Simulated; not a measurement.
The program was given this input:
Input:
```yaml
crystal:
  periodic: [false, false, false]
  atoms:
    - {symbol: N, position_ang: [0.93033464, -1.20982053, -0.35458582]}
    - {symbol: C, position_ang: [0.05236600, -0.37818822, 0.34583394]}
    - {symbol: N, position_ang: [-1.23947317, -0.86953569, 0.47788102]}
    - {symbol: S, position_ang: [0.17134590, 1.34939984, -0.18509651]}
    - {symbol: H, position_ang: [0.71594256, -2.19349212, -0.28478212]}
    - {symbol: H, position_ang: [1.90507197, -0.99730319, -0.20334094]}
    - {symbol: H, position_ang: [-1.61900652, -1.39408366, -0.30843586]}
    - {symbol: H, position_ang: [-1.89376878, -0.18089557, 0.82003297]}
basis:
  gaussian:
    orbitals: 6-311G__.json
hamiltonian:
  xc: pbe0
magnetization: {spin_polarized: true, initial_magnetization: 2}
correlation: {method: ccsd}
```
The basis file holds 6-311G** in the JSON format of the Basis Set Exchange. The molecule is thiourea in a triplet state, which is an excited state: its ground state is a singlet. The 8 core orbitals are not correlated.

Task: Estimate the coupled-cluster correlation energy (without the perturbative part) that CCSD on PBE0/6-311G** returns for this input.

Result: -0.6545 Eh

Task: Estimate the SCF-reference <S^2> that CCSD on PBE0/6-311G** returns for this input.

Result: 2.006

Task: Predict the T1 diagnostic from CCSD on PBE0/6-311G**.

Result: 0.026
